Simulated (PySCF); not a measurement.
Calculated molecular-ion clusters (M+•, centroid m/z and relative intensity) of several compounds:

1. 162.0507 (100.0), 163.0524 (11.8), 164.0492 (4.3)
2. 116.1196 (100.0), 117.1230 (7.8), 118.1253 (0.5)
3. 188.0031 (100.0), 189.0060 (6.3), 189.9992 (4.7)
4. 152.0403 (100.0), 153.0428 (9.2), 154.0368 (4.9), 155.0391 (0.4)

Lines and terms under 0.3 % are left out. Candidates, as SMILES:
A. `CC(C)OC(C)(C)C`
B. `C#Cc1nnc(C(C)C)s1`
C. `CSCP(C)C(F)=C(F)F`
D. `CC(=O)O[Si@@H](F)C1CCC1`

Question: Match clusters and compounds, and give each formula.

Answer: 
1 = D, C6H11FO2Si, monoisotopic mass of the neutral 162.0512 u; relative to that species, one 13C gives 6.5 % at +1, one 29Si gives 5.1 % at +1, one 30Si gives 3.3 % at +2 and one 18O gives 0.4 % at +2.
2 = A, C7H16O, monoisotopic mass of the neutral 116.1201 u; relative to that species, one 13C gives 7.6 % at +1.
3 = C, C5H8F3PS, monoisotopic mass of the neutral 188.0036 u; relative to that species, one 13C gives 5.4 % at +1, one 33S gives 0.8 % at +1 and one 34S gives 4.5 % at +2.
4 = B, C7H8N2S, monoisotopic mass of the neutral 152.0408 u; relative to that species, one 13C gives 7.6 % at +1, one 33S gives 0.8 % at +1, one 15N gives 0.7 % at +1 and one 34S gives 4.5 % at +2.

Question: What is the mean mass of the whole cluster 2, and how does it compare with the molar mass?

Answer: 116.201 u over all lines, faint ones too (the ion lacks one electron, 0.0005 u); standard atomic weights give 116.204 g/mol for C7H16O.

Question: Give the exact less the nominal mass of each, in mDa.

Answer: C7H16O +120.1, C7H8N2S +40.8, C5H8F3PS +3.6, C6H11FO2Si +51.2 (neutral, monoisotopic).

Abundances used (%; other tables differ somewhat): 12C 98.93, 13C 1.07; 16O 99.757, 17O 0.038, 18O 0.205; 28Si 92.2297, 29Si 4.6832, 30Si 3.0872; 1H 99.9885, 2H 0.0115; 32S 94.93, 33S 0.76, 34S 4.29, 36S 0.02; 14N 99.632, 15N 0.368.

A cluster can't tell isomers apart.

Timing: 4 timed runs behind this (inputs of 18 to 24 atoms) needed 35 s to 3.6 min of wall time each, on one thread of Arm Neoverse V1 (where recorded). Some hosts were shared with other jobs.
